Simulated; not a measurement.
Problem. Rn2+, 84 electrons, occupied as [Hg] 6p4. Calculated with a radial shooting solver on a logarithmic mesh with Libxc functionals: scalar-relativistic Kohn-Sham, TASK exchange with Perdew-Wang LDA correlation, spin-unpolarised, spherical densities, finite nucleus; meta-GGA in the generalised Kohn-Sham scheme; Fermi nuclear charge, rms radius 5.6915 fm. Some entries of the table are withheld. Estimate them.

orbital  occ.  eigenvalue (eV)  <1/r> (bohr^-1)  <r> (bohr)
1s          2        -98699.09            109.2     0.01505
2s          2        -18032.03            25.71     0.06329
2p          6        -15299.07            22.17     0.05803
3s          2        -4453.244            9.522      0.1633
3p          6        -3678.119            8.508      0.1661
3d         10        -2931.465            7.945      0.1507
4s          2        -1085.665            4.125      0.3571
4p          6        -830.6499            3.682      0.3819
4d         10        -548.7494            3.319      0.3990
4f         14        -240.8127            2.951      0.4072
5s          2        -227.8970            1.791      0.7713
5p          6        -152.5829            1.545      0.8725
5d         10         -68.1602            1.229       1.073
6s          2         -42.4350           0.7177       1.820
6p          4         -25.5483              (1)         (2)

Solution. 
(1) 6p <1/r> (bohr^-1): 0.5787
(2) 6p <r> (bohr): 2.214

Run time: the run behind this took 0.24 s on one thread (processor not recorded).
